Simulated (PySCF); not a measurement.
C4H3F3O2.
SMILES with atom numbers: `[CH3:1][O:2][C:3](=[O:4])[C:5]([F:6])=[C:7]([F:8])[F:9]` (hydrogens: H10, H11, H12 on C1)

Computed by this run: PBE0-D3(BJ)/def2-TZVP geometry optimisation, gas phase in PySCF; density fitting, grid level 2; the optimiser is geomeTRIC in internal coordinates, started from a GFN2-xTB structure with every atom displaced at random (about 0.01 Å).

Step 0: E = -16430.3388 eV
```
atom  x, y, z in Å  |  force x, y, z in eV/Å
C1     -2.2330    0.2820   -0.3534   -1.254   1.442   0.124
O2     -0.8806    0.1994   -0.6933    0.214  -0.074  -0.491
C3     -0.0699   -0.0289    0.3122    2.290  -0.163  -0.222
O4     -0.3388   -0.1487    1.4664   -0.777  -0.045   0.650
C5      1.3587   -0.1201   -0.1695    0.046  -0.007   0.435
F6      1.5644    0.0536   -1.4764    0.201  -0.081   0.146
C7      2.4204   -0.3417    0.6376   -0.143  -0.029   0.558
F8      3.6757   -0.4118    0.2206   -1.108   0.078   0.238
F9      2.3351   -0.5093    1.9536    0.175   0.155  -1.482
H10    -2.4125    1.1242    0.3572    0.171  -0.570  -0.432
H11    -2.7848    0.4936   -1.2816    0.266  -0.180   0.300
H12    -2.5952   -0.6199    0.1065   -0.082  -0.524   0.177
```

Step 1: E = -16430.4298 eV
```
atom  x, y, z in Å  |  force x, y, z in eV/Å
C1     -2.2509    0.2994   -0.3846   -0.064   0.183   0.158
O2     -0.8602    0.1980   -0.6542    0.130  -0.038  -0.044
C3     -0.0607   -0.0301    0.3877    0.053   0.031  -0.167
O4     -0.4135   -0.1421    1.5284   -0.018  -0.045   0.197
C5      1.3349   -0.1216   -0.0773    0.004   0.038   0.048
F6      1.5493    0.0521   -1.3846   -0.022  -0.017  -0.015
C7      2.4286   -0.3473    0.6588    0.049   0.039  -0.371
F8      3.5934   -0.3894    0.0635    0.061  -0.052   0.307
F9      2.5216   -0.5433    1.9351   -0.227   0.038  -0.110
H10    -2.4545    1.1361    0.2899    0.045  -0.082  -0.023
H11    -2.7208    0.4789   -1.3486   -0.012  -0.045   0.008
H12    -2.6277   -0.6180    0.0659    0.001  -0.050   0.011
```

**Question.** Estimate the geometry and energy of step 2. (The exact step hangs on the optimiser's Hessian estimate; all steps are aligned on step 1, rigid shifts and turns removed.)

**Answer.** E = -16430.4551 eV, largest force 0.600 eV/Å
```
atom  x, y, z in Å  |  force x, y, z in eV/Å
C1     -2.2477    0.2948   -0.3426   -0.112   0.087   0.054
O2     -0.8740    0.2063   -0.6965    0.195  -0.017  -0.174
C3     -0.0401   -0.0216    0.3153   -0.143   0.038  -0.095
O4     -0.3766   -0.1387    1.4622    0.091  -0.041   0.126
C5      1.3494   -0.1096   -0.1615    0.543   0.014  -0.254
F6      1.6248    0.0548   -1.4587   -0.296   0.026  -0.067
C7      2.4015   -0.3394    0.6265    0.265  -0.111   0.489
F8      3.6449   -0.4192    0.2300   -0.389   0.103  -0.377
F9      2.3359   -0.5195    1.9049   -0.184  -0.026   0.305
H10    -2.4138    1.1223    0.3497    0.022  -0.036   0.002
H11    -2.7797    0.4731   -1.2738    0.003  -0.028  -0.006
H12    -2.5853   -0.6309    0.1243    0.004  -0.007  -0.001
```

The energy changes by -0.0252 eV. The first-order estimate −F·Δx gives -0.1183 eV and the mean of the old and new forces, exact on a quadratic surface, -0.0257 eV. The step makes an angle of 61° with the force vector and moves no atom by more than 0.190 Å.

What follows is the cost of the whole optimisation. The run took 5.5 min on an Arm Neoverse V2 with one thread (shared host), and the process peaked at 1.7 GiB of memory.
